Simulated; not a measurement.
Program: an electronic-structure code. Geometries: PBE0-D4/def2-TZVP. ΔE: electronic, gas phase. CCSD(T)/CBS is the MP2 limit (def2-TZVPP, def2-QZVPP) plus CCSD(T) − MP2 in def2-TZVPP, frozen cores. This one scheme is used for every species. Functionals use def2-TZVPP. B3LYP here is the variant with VWN-RPA as its local correlation; programs differ in this. One conformer a species, not always the lowest.

Reaction (hydrogenolysis of a B–O bond): `COB1C=C1F` + H₂ → `FC1=CB1` + CH₃OH

```csv
level,ΔE (kJ/mol),difference from CCSD(T)/CBS
PBE0-D4,76.7,-0.1
B3LYP-D4,81.9,5.1
ωB97M-V,77.0,0.2
B3LYP,74.6,-2.2
MP2/def2-TZVPP,81.8,5.0
SCS-MP2/def2-TZVPP,78.0,1.2
CCSD/def2-TZVPP,74.4,-2.4
HF/def2-QZVPP,62.1,-14.7
MP2/def2-QZVPP,80.6,3.8
MP2/CBS(def2),79.7,2.9
CCSD(T)/CBS,76.8,0
```

Largest T1 diagnostic among the species: 0.013.

From PBE to PBE0 (25 % exact exchange), in def2-TZVPP and without D4, ΔE moves by −4.9 kJ/mol. In def2-TZVPP, CCSD(T) changes the Hartree–Fock value by +16.8 kJ/mol (the triples alone add +4.5 kJ/mol) and MP2 changes it by +19.7 kJ/mol.

CCSD(T)/CBS has its own doubt, a few kJ/mol and more with outer-core shells, so smaller differences from it don't rank the levels.

Wall times of runs on species here (2 to 10 atoms): PBE0-D4/def2-TZVPP single point (4 runs), 0.05 to 2.5 s each on 2 to 4 threads; CCSD(T)/def2-QZVPP single point (2 runs), 0.15 to 87 s each on 2 threads. They ran on AMD EPYC 9R45 or Arm Neoverse V1 (where recorded). Some hosts were shared with other jobs. The program was a development build.
